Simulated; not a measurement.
Reaction (formal exchange of groups at a B–Si bond): `O[SiH2][BH][ZnH]` + `C#C` → `C#C[BH][ZnH]` + `O[SiH3]`

Computed with an electronic-structure code on PBE0-D4/def2-TZVP structures; ΔE is electronic, products minus reactants. CBS: MP2 limit from def2 TZ/QZ plus the TZ coupled-cluster correction, frozen cores. This one scheme is used for every species. DFT in def2-TZVPP. B3LYP here is the variant with VWN-RPA as its local correlation; programs differ in this. Scalar relativity is left out up to krypton. Each species was taken in one conformer, which may not be the lowest.

`O[SiH2][BH][ZnH]`:

Cartesian coordinates in Å:
```
O -0.977 -1.326 -0.582
Si -0.621 0.266 -0.896
B 0.705 0.907 0.445
Zn 1.428 -0.345 1.934
H -1.607 -1.759 -1.159
H -0.078 0.407 -2.285
H -1.869 1.091 -0.842
H 1.056 2.050 0.339
H 1.963 -1.292 3.046
```

`C#C`:

```xyz
4

C    -0.020   -0.451   -0.393
C     0.020    0.451    0.393
H    -0.055   -1.253   -1.092
H     0.055    1.253    1.092
```

`C#C[BH][ZnH]`:

Cartesian coordinates in Å:
```
C -0.414 2.078 0.009
C -0.506 0.876 -0.130
B -0.556 -0.611 -0.276
Zn 1.079 -1.766 0.285
H -0.346 3.135 0.127
H -1.563 -1.082 -0.721
H 2.305 -2.629 0.705
```

`O[SiH3]`:

Z-matrix (Å, degrees):
```
Si
O 1 1.648
H 1 1.489 2 111.7
H 1 1.489 2 111.7 3 120.9
H 1 1.481 2 105.9 3 -119.6
H 2 0.957 1 117.9 3 -60.5
```

Is it downhill or uphill in electronic energy at CCSD(T)/CBS, and by how much? (Best estimate.)

The calculation gave: Downhill: ΔE = -16.2 kcal/mol.

What do these levels give: r2SCAN-D4, B3LYP-D4, B2PLYP, PBE, PBE0, B3LYP, HF/def2-TZVPP, SCS-MP2/def2-TZVPP, CCSD(T)/def2-TZVPP, HF/def2-QZVPP, HF/CBS(def2), CCSD/CBS(def2)? (An estimate is asked.)

The calculation gave: r2SCAN-D4 -18.8, B3LYP-D4 -18.6, B2PLYP -19.0, PBE -18.1, PBE0 -17.6, B3LYP -19.4, HF/def2-TZVPP -18.5, SCS-MP2/def2-TZVPP -18.1, CCSD(T)/def2-TZVPP -16.5, HF/def2-QZVPP -18.7, HF/CBS(def2) -18.7, CCSD/CBS(def2) -15.8 kcal/mol.

Largest T1 diagnostic among the species: 0.016.

The D4 term adds +0.8 kcal/mol with B3LYP and +0.5 kcal/mol with PBE0; it sums over pairs of atoms, weighted by their polarisabilities, and B3LYP, whose exchange is more repulsive, gets the larger term.

Wall times of runs on species here (4 to 9 atoms): PBE0-D4/def2-TZVPP single point (4 runs), 0.4 to 3.2 s each on 2 to 4 threads; B3LYP-D4/def2-TZVPP single point (4 runs), 0.45 to 5 s each on 2 to 4 threads; CCSD(T)/def2-TZVPP single point (2 runs), 1.1 to 5.5 s each on 2 threads; MP2/def2-QZVPP single point, 4.3 s on 2 threads; PBE0-D4/def2-TZVP vibrational analysis (3 runs), 6 s to 1.8 min each on 2 threads; PBE0-D4/def2-TZVP relaxation (4 runs), 2.4 to 44 s each on 2 to 4 threads. The processor was Arm Neoverse V2 (where recorded). Some hosts were shared, so the times are rough. The program was a development build.
